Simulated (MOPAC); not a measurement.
Input for MOPAC: AM1 on AlH5O (SMILES O.[AlH3]), a point of a bond scan (R = 3.180 Å).

```
AM1 1SCF PRECISE CHARGE=0 THREADS=1
AlH5O

Al    -0.69794648 1     0.35567590 1    -0.10877087 1
H     -1.17342306 1     1.36317642 1     2.86928545 1
H     -0.19695153 1     1.43627868 1    -1.17086149 1
H     -1.50817342 1    -0.89128246 1    -0.67101265 1
O      1.06451191 1    -0.61188158 1     0.22513145 1
H      1.76118518 1    -0.07063377 1     0.61838144 1
H      1.43683357 1    -1.06252270 1    -0.54379479 1
```

Program output:

```
*******************************************************************************
 **                                                                           **
 **                              MOPAC v23.2.5                                **
 **                                                                           **
 *******************************************************************************
 ** MOPAC's Digital Object Identifier: https://doi.org/10.5281/zenodo.6511958 **
 **                                                                           **
 ** Please cite the open-source release paper for use of this MOPAC version:  **
 ** J. E. Moussa and J. J. P. Stewart (2026)                                  **
 ** MOPAC: An open-source semiempirical molecular orbital program             **
 ** J. Open Source Softw., 11(119), 8025, https://doi.org/10.21105/joss.08025 **
 *******************************************************************************

                              AM1 CALCULATION RESULTS

 *******************************************************************************
 *  AM1        - The AM1 Hamiltonian to be used
 *
 *
 *
 *                 CHARGE ON SYSTEM = 0
 *
 *
 *
 *  PRECISE    - TIGHTER CRITERIA TO BE USED
 *  1SCF       - DO 1 SCF AND THEN STOP
 *  THREADS=1  - MULTI-THREADING NOT USED
 *  T=         - A TIME OF 172800.0 SECONDS REQUESTED
 *  DUMP=N     - RESTART FILE WRITTEN EVERY 7200.0 SECONDS REQUESTED
 *******************************************************************************
AM1 1SCF PRECISE CHARGE=0 THREADS=1
 AlH5O

   ATOM   CHEMICAL          X               Y               Z
  NUMBER   SYMBOL      (ANGSTROMS)     (ANGSTROMS)     (ANGSTROMS)

     1      Al         -0.69794648  *   0.35567590  *  -0.10877087  *
     2       H         -1.17342306  *   1.36317642  *   2.86928545  *
     3       H         -0.19695153  *   1.43627868  *  -1.17086149  *
     4       H         -1.50817342  *  -0.89128246  *  -0.67101265  *
     5       O          1.06451191  *  -0.61188158  *   0.22513145  *
     6       H          1.76118518  *  -0.07063377  *   0.61838144  *
     7       H          1.43683357  *  -1.06252270  *  -0.54379479  *



          CARTESIAN COORDINATES

    NO.       ATOM           X           Y           Z

     1        Al         -0.6979      0.3557     -0.1088
     2         H         -1.1734      1.3632      2.8693
     3         H         -0.1970      1.4363     -1.1709
     4         H         -1.5082     -0.8913     -0.6710
     5         O          1.0645     -0.6119      0.2251
     6         H          1.7612     -0.0706      0.6184
     7         H          1.4368     -1.0625     -0.5438

  H: (AM1): M.J.S. DEWAR ET AL, J. AM. CHEM. SOC. 107 3902-3909 (1985)
  O: (AM1): M.J.S. DEWAR ET AL, J. AM. CHEM. SOC. 107 3902-3909 (1985)
 Al: (AM1): M. J. S. Dewar, A. J. Holder, Organometallics, 9, 508-511 (1990).

           Empirical Formula: H5 O Al  =     7 atoms



      MOLECULAR POINT GROUP   :   C1


      RHF CALCULATION, NO. OF DOUBLY OCCUPIED LEVELS = 7


 -------------------------------------------------------------------------------
 AM1 1SCF PRECISE CHARGE=0 THREADS=1
 AlH5O



     1SCF WAS SPECIFIED, SO BFGS WAS NOT USED
     SCF FIELD WAS ACHIEVED


                              AM1 CALCULATION
                                                       MOPAC v23.2.5 Linux




          FINAL HEAT OF FORMATION =         68.49339 KCAL/MOL =     286.57636 KJ/MOL


          COSMO AREA              =        102.91 SQUARE ANGSTROMS
          COSMO VOLUME            =         84.15 CUBIC ANGSTROMS

          IONIZATION POTENTIAL    =          6.997087 EV
          HOMO LUMO ENERGIES (EV) =         -6.997 -1.204
          NO. OF FILLED LEVELS    =          7
          MOLECULAR WEIGHT        =         48.0204         POINT GROUP:  C1

          MOLECULAR DIMENSIONS (Angstroms)

            Atom       Atom       Distance
            H     7    H     2     4.93422
            H     6    H     4     3.58276
            H     3    O     5     2.45484


          SCF CALCULATIONS        =          1





   ATOM   CHEMICAL          X               Y               Z
  NUMBER   SYMBOL      (ANGSTROMS)     (ANGSTROMS)     (ANGSTROMS)

     1      Al         -0.69794648  *   0.35567590  *  -0.10877087  *
     2       H         -1.17342306  *   1.36317642  *   2.86928545  *
     3       H         -0.19695153  *   1.43627868  *  -1.17086149  *
     4       H         -1.50817342  *  -0.89128246  *  -0.67101265  *
     5       O          1.06451191  *  -0.61188158  *   0.22513145  *
     6       H          1.76118518  *  -0.07063377  *   0.61838144  *
     7       H          1.43683357  *  -1.06252270  *  -0.54379479  *

                             CARTESIAN COORDINATES

   1   Al       -0.697946480     0.355675900    -0.108770870
   2    H       -1.173423060     1.363176420     2.869285450
   3    H       -0.196951530     1.436278680    -1.170861490
   4    H       -1.508173420    -0.891282460    -0.671012650
   5    O        1.064511910    -0.611881580     0.225131450
   6    H        1.761185180    -0.070633770     0.618381440
   7    H        1.436833570    -1.062522700    -0.543794790


           Empirical Formula: H5 O Al  =     7 atoms



      MOLECULAR POINT GROUP   :   C1


                  EIGENVALUES
 -39.03751 -20.60189 -18.05331 -15.46340 -12.61337 -10.41609  -6.99709  -1.20355
  -0.17926   2.24433   2.72015   3.10978   4.45590


              NET ATOMIC CHARGES AND DIPOLE CONTRIBUTIONS

  ATOM NO.   TYPE          CHARGE      No. of ELECS.   s-Pop       p-Pop
    1         Al          -0.016493        3.0165     1.21869     1.79780
    2          H          -0.093216        1.0932     1.09322
    3          H          -0.077013        1.0770     1.07701
    4          H          -0.052619        1.0526     1.05262
    5          O          -0.278677        6.2787     1.78756     4.49112
    6          H           0.260987        0.7390     0.73901
    7          H           0.257032        0.7430     0.74297
 DIPOLE           X         Y         Z       TOTAL
 POINT-CHG.     3.591    -1.526    -0.871     3.998
 HYBRID         1.179    -0.208    -0.489     1.293
 SUM            4.771    -1.734    -1.359     5.255


          ATOMIC ORBITAL ELECTRON POPULATIONS

     Atom    s        px        py        pz
    1 Al   1.21869   0.37984   0.69328   0.72468
    2  H   1.09322
    3  H   1.07701
    4  H   1.05262
    5  O   1.78756   1.38428   1.61967   1.48716
    6  H   0.73901
    7  H   0.74297

 **********************
 *                    *
 * JOB ENDED NORMALLY *
 *                    *
 **********************




 == MOPAC DONE ==
```

The run finished.

Cost: around 0.03 core-seconds (rough).
